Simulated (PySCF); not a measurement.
## Finite-field polarisability of Zr(2+) (zirconium, charge +2)

[Kr] 4d2, high-spin 3F determinant. All numbers are calculated (PySCF 2.14, a scalar-relativistic core potential, in aug-cc-pVTZ-PP with ECP28MDF). Frozen: 4s2 4p6. Energy changes in a uniform field (μhartree):

```json
{"axis": "x", "F (au)": "0.0042", "HF": "-99.705", "MP2": "-100.350", "CCSD": "-100.957", "CCSD(T)": "-100.957"}
{"axis": "x", "F (au)": "0.0084", "HF": "-399.385", "MP2": "-401.998", "CCSD": "-404.485", "CCSD(T)": "-404.485"}
{"axis": "y", "F (au)": "0.0042", "HF": "-99.705", "MP2": "-100.350", "CCSD": "-100.957", "CCSD(T)": "-100.957"}
{"axis": "y", "F (au)": "0.0084", "HF": "-399.385", "MP2": "-401.998", "CCSD": "-404.485", "CCSD(T)": "-404.485"}
{"axis": "z", "F (au)": "0.0042", "HF": "-99.769", "MP2": "-100.414", "CCSD": "-101.021", "CCSD(T)": "-101.021"}
{"axis": "z", "F (au)": "0.0084", "HF": "-400.420", "MP2": "-403.036", "CCSD": "-405.507", "CCSD(T)": "-405.507"}
```

Question: Derive α along x at CCSD(T) from the two fields.

Answer: With ΔE = −αF²/2 − γF⁴/24, α = −(16 ΔE(F) − ΔE(2F))/(6F²) = 11.44 bohr³.

Question: And the mean polarisability at each level?

Answer: HF 11.30, MP2 11.37, CCSD 11.44, CCSD(T) 11.44 bohr³.
